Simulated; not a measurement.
Consider the homolysis of the C–Si bond: `C[SiH](C)I` → `[CH3]`• + `C[SiH]I`•.

Program: an electronic-structure code. Geometries: PBE0-D4/def2-TZVP. ΔE: electronic, gas phase. CCSD(T)/CBS adds triple-zeta CCSD(T) − MP2 to the extrapolated MP2 energy (def2 sets, frozen cores). This one scheme is used for every species. DFT in def2-TZVPP. No spin–orbit coupling; open shells (•) take unrestricted orbitals. Elements past krypton have def2 core potentials. For I outer-core shells are correlated without core-valence functions, which leaves a few kJ/mol of doubt a bond.

Problem. What is ΔE at CCSD(T)/CBS? (Best estimate.)

Solution. Computed: +94.8 kcal/mol.

Problem. What do these levels give: PBE-D4, revPBE, MP2/def2-SVP, CCSD/def2-TZVPP, SCS-MP2/def2-QZVPP, MP2/CBS(def2)? (Best estimate.)

Solution. The calculation gave: PBE-D4 90.2, revPBE 83.0, MP2/def2-SVP 92.0, CCSD/def2-TZVPP 90.3, SCS-MP2/def2-QZVPP 96.4, MP2/CBS(def2) 98.4 kcal/mol.

Largest T1 diagnostic among the species: 0.011.

From BLYP to BHLYP (50 % exact exchange), in def2-TZVPP and without D4, ΔE moves by +3.5 kcal/mol. At CCSD(T), def2-SVP lies −5.9 kcal/mol from the extrapolated value and def2-TZVPP −2.5 kcal/mol: correlation converges slowly with the basis, and small sets miss more of it in the bonded molecule than in its fragments. In def2-TZVPP, CCSD(T) changes the Hartree–Fock value by +25.2 kcal/mol (the triples alone add +1.9 kcal/mol) and MP2 changes it by +28.9 kcal/mol; breaking electron pairs costs correlation energy, which Hartree–Fock lacks.

Wall-clock times of runs on species here (4 to 11 atoms): PBE-D4/def2-TZVPP single point (3 runs), 0.45 to 2.9 s each on 2 to 4 threads; CCSD(T)/def2-SVP single point (3 runs), 0.4 to 7 s each on 2 to 4 threads; MP2/def2-QZVPP single point (2 runs), 18 to 24 s each on 4 threads; CCSD(T)/def2-TZVPP single point (3 runs), 1.1 s to 3.8 min each on 2 to 4 threads. They ran on Arm Neoverse V1 or Arm Neoverse V2 (where recorded). Some hosts were shared, so the times are rough. The program was a development build.
